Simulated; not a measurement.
Neutral gallium, 31 electrons, occupied as [Ar] 3d10 4s2 4p0.75 5s0.25 (fractional occupations, a model configuration). Calculated with a radial shooting solver on a logarithmic mesh with Libxc functionals: scalar-relativistic Kohn-Sham, r2SCAN, spin-unpolarised, spherical densities, finite nucleus; meta-GGA in the generalised Kohn-Sham scheme; Fermi nuclear charge, rms radius 3.9973 fm.

Radial electron density D(r) = 4 pi r^2 rho(r):

r (bohr),D(r) (e/bohr)
0.005671,6.437
0.00781,10.52
0.01067,16.18
0.01458,23.36
0.02007,31.14
0.02742,36.74
0.03746,37.74
0.05159,33.88
0.07048,30.46
0.09629,34.06
0.1326,42.45
0.1812,41.78
0.2475,28.93
0.3408,20.92
0.4656,25.37
0.6361,25.13
0.876,14.83
1.197,6.101
1.635,2.649
2.252,1.488
3.076,0.7335
4.202,0.2417
5.787,0.06480
7.906,0.03555
10.8,0.02579
14.87,0.008919
20.32,0.001077

D(r) has 3 maxima, at r = 0.0340, 0.153, 0.542 bohr, and minima at 0.0722, 0.341 bohr, inside which lie 2.09, 10.91 electrons.

Time and hardware: the calculation behind this took 0.94 s (wall time) on one thread (processor not recorded).
